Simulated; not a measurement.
Cost and result for the atomization energy of C2H10GaN (`C[NH+](C)[GaH3-]`) (14 atoms, 13 bonds).

Z-matrix (Å, degrees):
```
C
N 1 1.463
H 1 1.090 2 109.4
H 1 1.095 2 111.7 3 121.6
H 1 1.091 2 108.7 3 -118.1
C 2 1.463 1 112.3 3 -177.7
Ga 2 2.131 1 111.0 3 57.3
H 2 1.015 1 108.9 3 -57.1
H 6 1.090 2 109.4 1 177.7
H 6 1.091 2 108.7 1 -64.2
H 6 1.095 2 111.7 1 56.0
H 7 1.584 2 98.9 1 -177.6
H 7 1.584 2 98.0 1 62.5
H 7 1.584 2 98.9 1 -57.4
```

Total charge 0; spin multiplicity 1. Correlated methods include outer-core shells of Ga, which these sets cover unevenly. Scalar relativity is left out up to krypton. All single points use the PBE0-D4/def2-TZVP geometry. Program: an electronic-structure code. All runs use 4 threads of a server CPU on a shared host. Times are those of one run each, without the atoms' runs, and a repeat can differ threefold. Electronic energies, without spin–orbit coupling; frozen cores. CCSD(T)/CBS adds CCSD(T) − MP2 in def2-TZVPP to the MP2 limit, and its time is that of the two runs behind it. T1 = 0.011. With those shells the extrapolation isn't a true limit. HSE06 is the plane-wave form, built on full-range PBE exchange.

CCSD(T)/CBS is a level of theory with its own doubt, some kJ/mol a heavy atom from the limit and from the frozen cores, so smaller differences don't rank the functionals.

```tsv
level	functions	wall time
LDA (SPW92)/def2-TZVPP	281	2.6 s
revPBE-D4/def2-TZVPP	281	4.4 s
BLYP-D4/def2-TZVPP	281	4.6 s
BHLYP-D4/def2-TZVPP	281	5.5 s
PBE0-D4/def2-TZVPP	281	6 s
HSE06-D4/def2-TZVPP	281	7.5 s
PBE-QIDH/def2-TZVPP	281	10 s
ωB97X-V/def2-TZVPP	281	14 s
CCSD(T)/def2-SVP	124	14 s
ωB97M-V/def2-TZVPP (with forces)	281	24 s
MP2/def2-QZVPP	560	43 s
CCSD(T)/def2-TZVPP	281	5 min
CCSD(T)/CBS(def2)	–	5.8 min
```

Q: What atomization energy does each give, and how far from CCSD(T)/CBS? (An estimate is asked.)

A: Computed: 
```
                           level  atomization (kJ/mol)  difference from CCSD(T)/CBS  per bond
          LDA (SPW92)/def2-TZVPP                5190.8                        588.1      45.2
            revPBE-D4/def2-TZVPP                4537.2                        -65.5      -5.0
              BLYP-D4/def2-TZVPP                4563.1                        -39.6      -3.0
             BHLYP-D4/def2-TZVPP                4505.2                        -97.5      -7.5
              PBE0-D4/def2-TZVPP                4579.5                        -23.2      -1.8
             HSE06-D4/def2-TZVPP                4581.0                        -21.7      -1.7
             PBE-QIDH/def2-TZVPP                4557.3                        -45.4      -3.5
              ωB97X-V/def2-TZVPP                4609.8                          7.1       0.5
                CCSD(T)/def2-SVP                4390.8                       -211.9     -16.3
ωB97M-V/def2-TZVPP (with forces)                4598.7                         -4.0      -0.3
                  MP2/def2-QZVPP                4557.8                        -44.9      -3.5
              CCSD(T)/def2-TZVPP                4511.5                        -91.2      -7.0
               CCSD(T)/CBS(def2)                4602.7                          0.0       0.0
```

From BLYP to BHLYP (50 % exact exchange), in def2-TZVPP and without D4, the atomization energy moves by −29.4 kJ/mol: exact exchange takes away binding that semilocal exchange gives to molecules. At CCSD(T), def2-SVP lies −211.9 kJ/mol from the extrapolated value and def2-TZVPP −91.2 kJ/mol: correlation converges slowly with the basis, and small sets miss more of it in the bonded molecule than in its fragments. Leaving LDA and LC-ωPBE aside and taking each functional with its dispersion term where it has one, the values, not all of them listed here, spread over 118.5 kJ/mol, from BHLYP-D4 to CAM-B3LYP-D4. LDA lies +595.1 kJ/mol from PBE without D4, its usual overbinding.
